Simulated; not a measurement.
One change: `C[SiH](S)[AlH][OH]` becomes `C[SiH](S)CF`.

PBE0-D4/def2-TZVP geometries, multiplicity 1. Each molecule was computed in one conformer, which needn't be the lowest. `C[SiH](S)[AlH][OH]` holds a close contact that its SMILES doesn't draw: Al···S 2.63 Å.

```tsv
property	`C[SiH](S)[AlH][OH]`
HOMO–LUMO gap (ωB97M-V/def2-TZVPP) / eV	10.01
LUMO energy (PBE0/def2-TZVPP) / eV	-0.27
HOMO–LUMO gap (B3LYP/def2-TZVPP) / eV	6.01
HOMO energy (PBE/def2-TZVPP) / eV	-5.63
HOMO energy (ωB97M-V/def2-TZVPP) / eV	-8.63
size of the dipole moment (ωB97M-V/def2-TZVPP) / D	1.68
```

Question: What does the change do to each property? (An estimate is asked.)

Answer: The calculation gave: 
```json
{"property": "HOMO–LUMO gap (ωB97M-V/def2-TZVPP) / eV", "`C[SiH](S)CF`": "11.66", "shift": "1.65"}
{"property": "LUMO energy (PBE0/def2-TZVPP) / eV", "`C[SiH](S)CF`": "0.31", "shift": "0.58"}
{"property": "HOMO–LUMO gap (B3LYP/def2-TZVPP) / eV", "`C[SiH](S)CF`": "7.24", "shift": "1.23"}
{"property": "HOMO energy (PBE/def2-TZVPP) / eV", "`C[SiH](S)CF`": "-6.20", "shift": "-0.57"}
{"property": "HOMO energy (ωB97M-V/def2-TZVPP) / eV", "`C[SiH](S)CF`": "-9.67", "shift": "-1.04"}
{"property": "size of the dipole moment (ωB97M-V/def2-TZVPP) / D", "`C[SiH](S)CF`": "1.30", "shift": "-0.38"}
```

With PBE0 the HOMO falls by 0.80 eV and the LUMO rises by 0.58 eV, so the gap widens by about 1.38 eV. PBE moves the HOMO by -0.57 eV and ωB97M-V by -1.04 eV. Dipoles are sizes alone; their direction can turn.

B3LYP here is the variant with VWN-RPA as its local correlation; programs differ in this.

Positive LUMOs are unbound, so they and the gaps depend on the basis.

Wall-clock times of runs on species here (12 atoms): PBE0-D4/def2-TZVPP single point (2 runs), 3.8 to 4.2 s each; B97M-V/def2-TZVPP single point, 11 s; wB97M-V/def2-TZVPP single point (2 runs), 12 to 16 s each; PBE0-D4/def2-TZVP relaxation (2 runs), 37 to 50 s each; PBE0-D4/def2-TZVP vibrational analysis, 3.5 min. They ran on 4 threads of Arm Neoverse V2. The hosts were shared with other jobs. The program was a development build.
